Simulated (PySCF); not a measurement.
CClF3, charge -1, doublet, at the geometry of the source list (a state made from the parent by changing its charge; the spin is typed, not shown lowest) (in this run its highest filled SCF level lies above zero, so its values depend strongly on the basis, on diffuse functions most of all). Base run: HF/6-31G (PySCF).

Geometry (Å):
```xyz
5

F     -0.5761    -0.6350    -1.0437
C     -0.0744    -0.0018     0.0035
F     -0.5713     1.2237     0.0231
F     -0.4754    -0.6284     1.0970
Cl     1.6972     0.0415    -0.0800
```
Charge -1, spin multiplicity 2.
Orbitals are unrestricted.
All else is at PySCF's defaults.
Base energy -795.41482 Eh.

Variants of this job, named by their change:

| change | ΔE vs base (kcal/mol) | <S^2> | SCF cycles |
|---|---|---|---|
| base | 0.000 | 0.758 | 11 |
| charge = 1; multiplicity = 2; reference = restricted open-shell | 231.7 | 0.750 | 10 |
| charge = 0; multiplicity = 3 | 96.4 | 2.006 | 12 |
| charge = -1; multiplicity = 4 | 286.9 | 3.762 | 48 |
| charge = 1; multiplicity = 2 | 231.1 | 0.754 | 12 |
| charge = -1; multiplicity = 6; reference = restricted open-shell | [?] | 8.750 | 23 |
| charge = 0; multiplicity = 3; reference = restricted open-shell | 98.4 | 2.000 | 10 |
| charge = 0; multiplicity = 1 | -61.37 | 0.000 | 9 |
| charge = -1; multiplicity = 6 | 668.1 | 8.770 | 18 |
| reference = restricted open-shell | [?] | 0.750 | 10 |
| charge = -2; multiplicity = 1 | 291.3 | 0.000 | 11 |

Problem. Complete the blanks.

Solution. 
- charge = -1; multiplicity = 6; reference = restricted open-shell, ΔE vs base (kcal/mol): 674.6
- reference = restricted open-shell, ΔE vs base (kcal/mol): 2.40

Open shells are given as the SCF converged; they aren't shown to be the lowest states, and a large step between rows can be another state.

All states are at the same geometry, so the differences are vertical. Another spin state of an ion may lie lower. Anions depend strongly on diffuse functions, and one that lies above the neutral species isn't bound at this level. A row whose <S^2> is well above S(S+1) is a mixture of spin states.
